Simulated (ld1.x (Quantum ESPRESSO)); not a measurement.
**Pseudopotential generation for promethium: RRKJ, PBE, scalar-relativistic.**

ld1.x (Quantum ESPRESSO) 7.5 was run on this input:

```
&input
   title='Pm', zed=61., rel=1, dft='PBE', iswitch=3,
   config='[Xe] 4f4 5d1 6s2 6p0',
   nld=4, rlderiv=2.60, eminld=-12.0, emaxld=5.0, deld=0.04
 /
 &inputp
   pseudotype=2, tm=.false., lloc=2,
   nlcc=.true.,
   file_pseudopw='Pm.UPF', file_wfcaegen='ae.wfc', file_wfcncgen='nc.wfc', file_beta='beta', file_chi='chi'
 /
4
5S  1  0   2.00   0.00  1.50  1.50  0.0
5P  2  1   6.00   0.00  2.40  2.40  0.0
4F  4  3   4.00   0.00  1.65  1.65  0.0
4D  3  2  10.00   0.00  1.00  1.00  0.0
 &test
   configts(1)='4d10 4f4 5s2 5p6 5d1 6s2 6p0'
 /
```

Command:

```bash
ld1.x < Pm.in > Pm.out
```

Resulting log (shortened: banner, matrices, multipoles, cross overlaps and the repeated all-electron block are left out):

```
[... start of the log left out ...]
     s(3P/3P) =  1.000000  <r> =   0.2588  <r2> =    0.0776  r(max) =   0.2350
     s(4S/4S) =  1.000000  <r> =   0.5920  <r2> =    0.3953  r(max) =   0.5497
     s(4P/4P) =  1.000000  <r> =   0.6263  <r2> =    0.4460  r(max) =   0.5779
     s(3D/3D) =  1.000000  <r> =   0.2363  <r2> =    0.0657  r(max) =   0.1924
     s(5S/5S) =  1.000000  <r> =   1.4168  <r2> =    2.2563  r(max) =   1.2701
     s(5P/5P) =  1.000000  <r> =   1.6501  <r2> =    3.0906  r(max) =   1.4393
     s(4D/4D) =  1.000000  <r> =   0.6848  <r2> =    0.5437  r(max) =   0.6000
     s(4F/4F) =  1.000000  <r> =   0.9598  <r2> =    1.2156  r(max) =   0.6229
     s(5D/5D) =  1.000000  <r> =   2.8725  <r2> =   10.1134  r(max) =   2.0424
     s(6S/6S) =  1.000000  <r> =   4.1569  <r2> =   19.6114  r(max) =   3.5400
     s(6P/6P) =  1.000000  <r> =   5.7685  <r2> =   38.3161  r(max) =   4.7191

     ------------------------ End of All-electron run ------------------------

     --------------------- Generating NC pseudopotential ---------------------

      Generating local pot.: lloc=2, matching radius rcloc =   1.0000

      Computing core charge for nlcc:

       r > 0.41 : true rho core
       r < 0.41 : rho core = a sin(br)/r    a=  82.75  b=   5.76

      Integrated core pseudo-charge :  17.06
     Message from routine compute phi:
     negative determinant

      ld=  -0.664812 f2ae -1.423680 faenor  0.616936
           0        1260        1259   100.89961743505836

 %%%%%%%%%%%%%%%%%%%%%%%%%%%%%%%%%%%%%%%%%%%%%%%%%%%%%%%%%%%%%%%%%%%%%%%%%%%%%%
     Error in routine compute_chi (1):
     n is too large
 %%%%%%%%%%%%%%%%%%%%%%%%%%%%%%%%%%%%%%%%%%%%%%%%%%%%%%%%%%%%%%%%%%%%%%%%%%%%%%

     stopping ...
```

The run stopped because the Bessel-function wave could not be built (negative determinant in compute_phi), and the routine for χ then failed on it.

The run took about 0.16 s on one core of a shared server CPU.
